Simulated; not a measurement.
Co, configuration [Ne] 3s2 3p5 3d7 4s2 4f1 (not the ground configuration). All-electron calculation, scalar-relativistic Kohn-Sham, revPBE, spin-unpolarised, spherical densities, point nucleus. Program: a radial shooting solver on a logarithmic mesh with Libxc functionals.

Normalised radial functions P(r) = r R(r), r in bohr:

r,2s,2p
0.009463,0.6335,0.0493
0.01314,0.7841,0.0893
0.01809,0.9223,0.1569
0.02511,1.0139,0.2731
0.03458,0.9908,0.4542
0.04801,0.7674,0.7314
0.06664,0.2688,1.1065
0.09178,-0.4778,1.5290
0.1274,-1.3454,1.9080
0.1755,-1.9654,2.0527
0.2436,-2.0265,1.8220
0.3381,-1.4751,1.2476
0.4656,-0.7346,0.6216
0.6464,-0.2192,0.1959
0.8901,-0.0360,0.0359
1.236,-0.0024,0.0029
1.715,-0.0001,0.0001
2.362,0.0000,0.0000
3.279,0.0000,0.0000
4.516,0.0000,0.0000
6.269,0.0000,0.0000
8.703,0.0000,0.0000
11.98,0.0000,0.0000
16.64,0.0000,0.0000
22.91,0.0000,0.0000
31.8,0.0000,0.0000
44.15,0.0000,0.0000

2s: eigenvalue -915.80 eV, 1 radial node at r = 0.0756 bohr, <r> = 0.255 bohr, 90 % of the charge inside 0.396 bohr. 2p: eigenvalue -786.84 eV, 0 radial nodes, <r> = 0.225 bohr, 90 % of the charge inside 0.368 bohr.

Empty levels of this run are not shown, since the potential may be unsettled where no density lies.

The calculation behind this took 0.23 s of wall time on one thread (processor not recorded).
